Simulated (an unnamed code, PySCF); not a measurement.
Donor–acceptor adduct: BGeH5 (SMILES [BH2][GeH3]) (first 7 atoms) with H2O (SMILES O); geometry from B3LYP-D3(BJ)/def2-TZVP, rigid monomers moved along the line of their centres of mass till B1···O8 is 1.58 Å.
(charge 0, multiplicity 1):
```xyz
10

B      1.22285     0.28758     0.80215
Ge    -0.61922    -0.01847    -0.12898
H      2.03321    -0.56623     0.58764
H      1.62736     1.41308     0.76436
H     -0.56441     0.02659    -1.67015
H     -1.24588    -1.39666     0.23702
H     -1.70654     1.01016     0.29427
O      0.86554     0.07802     2.32343
H      0.49446    -0.79836     2.49878
H      0.22990     0.73300     2.64429
```

Quantity: the interaction energy.

Monomers are frozen at their geometry in the pair; levels with a basis set take the counterpoise correction.

Frozen-core correlation. Filled d and f shells under p-block atoms count as core. CBS(a, b) extrapolates the correlation energy as X⁻³ and adds the Hartree–Fock energy of set b.

Codes used: unnamed code (Gaussian basis) for Hartree–Fock, density functionals and correlated methods; PySCF for the dispersion terms. Each number belongs to the level named beside it.

Costs are ratios of core time to PBE/def2-TZVPPD (roughly 15 s), for whole runs (searches for the state included, and forces where a run took them) on one shared machine, so rough; each difference counts from -92.0 kJ/mol (MP2/CBS(aug-cc-pVDZ, aug-cc-pVTZ) + ΔCCSD(T)/aug-cc-pVDZ, a level with limits of its own).

```csv
level,basis functions,cost,difference (kJ/mol)
PBE/def2-TZVPPD,250,×1,-9.4
PBE-D3(BJ)/def2-TZVPPD,250,×1,-15.4
MP2/aug-cc-pVTZ,312,×1,-3.0
B3LYP/def2-TZVPPD,250,×1,8.5
B3LYP-D3(BJ)/def2-TZVPPD,250,×1,-1.9
r2SCAN/def2-TZVPPD,250,×2,-15.4
r2SCAN-D3(BJ)/def2-TZVPPD,250,×2,-17.1
PBE0/def2-TZVPPD,250,×2,-13.6
PBE0-D3(BJ)/def2-TZVPPD,250,×2,-18.8
wB97X-V/def2-TZVPPD,250,×4,-7.2
wB97M-V/def2-TZVPPD,250,×4,-11.2
CCSD(T)/aug-cc-pVDZ,145,×5,24.0
```

The cheapest listed level whose difference stays within 1.0 kJ/mol: none of those listed.

The unnamed code is an electronic-structure program.
